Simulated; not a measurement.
Values are calculated unless marked as measured or tabulated.
Minus the highest occupied eigenvalue as an estimate of the ionisation energy, Np40+ to Np59+. The LB94 potential has the -1/r tail that LDA and GGA lack but no energy functional. Level of theory: Dirac Kohn-Sham, LB94 model potential, spin-unpolarised, spherical densities, finite nucleus; open shells fill j = l - 1/2 first; Fermi nuclear charge, rms radius 5.7436 fm (a radial shooting solver on a logarithmic mesh with Libxc functionals).

\begin{tabular}{lrrrrrr}
species & configuration & HOMO & -e(HOMO) (eV) & <r> (bohr) & IE, NIST (eV) & kind \\ \hline
Np40+ & [Kr] 4d10 4f7 & 4f7/2 & 1831.6 & 0.311 & 1820 & theory \\
Np41+ & [Kr] 4d10 4f6 & 4f5/2 & 1919.5 & 0.304 & 1910 & theory \\
Np42+ & [Kr] 4d10 4f5 & 4f5/2 & 1993.5 & 0.301 & 1990 & theory \\
Np43+ & [Kr] 4d10 4f4 & 4f5/2 & 2068.5 & 0.299 & 2070 & theory \\
Np44+ & [Kr] 4d10 4f3 & 4f5/2 & 2144.6 & 0.296 & 2140 & theory \\
Np45+ & [Kr] 4d10 4f2 & 4f5/2 & 2221.7 & 0.293 & 2230 & theory \\
Np46+ & [Kr] 4d10 4f1 & 4f5/2 & 2299.8 & 0.290 & 2310 & theory \\
Np47+ & [Kr] 4d10 & 4d5/2 & 2670.7 & 0.317 & 2675 & theory \\
Np48+ & [Kr] 4d9 & 4d5/2 & 2743.4 & 0.316 & 2745 & theory \\
Np49+ & [Kr] 4d8 & 4d5/2 & 2816.8 & 0.314 & 2817 & theory \\
Np50+ & [Kr] 4d7 & 4d5/2 & 2890.7 & 0.312 & 2894 & theory \\
Np51+ & [Kr] 4d6 & 4d5/2 & 2965.3 & 0.310 & 2969 & theory \\
Np52+ & [Kr] 4d5 & 4d5/2 & 3040.5 & 0.308 & 3041 & theory \\
Np53+ & [Kr] 4d4 & 4d3/2 & 3180.3 & 0.299 & 3181 & theory \\
Np54+ & [Kr] 4d3 & 4d3/2 & 3258.4 & 0.297 & 3255 & theory \\
Np55+ & [Kr] 4d2 & 4d3/2 & 3337.2 & 0.296 & 3338 & theory \\
Np56+ & [Kr] 4d1 & 4d3/2 & 3416.7 & 0.294 & 3413 & theory \\
Np57+ & [Kr] & 4p3/2 & 3724.5 & 0.307 & 3718 & theory \\
Np58+ & [Ar] 3d10 4s2 4p5 & 4p3/2 & 3801.6 & 0.305 & 3792 & theory \\
Np59+ & [Ar] 3d10 4s2 4p4 & 4p3/2 & 3879.3 & 0.304 & 3872 & theory \\
\end{tabular}

Reference values: NIST Atomic Spectra Database (exp. = measured, semi-emp. = semi-empirical, theory = theoretical value adopted there). Spin polarisation and multiplet splitting are left out.

Beside tabulated values, note that spin-unpolarised runs miss the spin-polarisation part of the exchange energy of open shells.

Run times: 20 timed runs behind this took 0.17 to 0.25 s of wall time each (median 0.21 s), on one thread (processor not recorded).
